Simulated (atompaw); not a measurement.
## Building the PAW (atompaw) potential for chlorine (PBE, scalar-relativistic).

atompaw 4.2.0.5 input, output lines left out:

```
Cl 17
GGA-PBE scalarrelativistic loggrid 1500 logderivrange -4 5 226
3 3 0 0 0 0
3 1 4
0 0 0
c
c
v
c
v
1
1.10 0.90 0.75 1.05
y
0.75
n
y
1.5
n
custom rrkj vanderbiltortho gaussian
2 -0.5 troulliermartins
1.00
1.00
1.10
1.10
```

All-electron outer shells of the reference configuration (PBE, scalar-relativistic, ld1.x):

| shell | level (eV) | outermost node (bohr) | outermost maximum (bohr) |
| --- | --- | --- | --- |
| 3s | -32.09 | 0.55 | 1.27 |
| 3p | -19.43 | 0.53 | 1.39 |

Problem. Does the generator finish with these settings?

Solution. No. atompaw 4.2.0.5 stopped with "atompaw: The overlap operator has at least one negative eigenvalue!": the overlap operator built from these waves and projectors is not positive definite.

Cost: the atompaw run behind this lasted 0.42 s of wall time on one thread (processor not recorded).
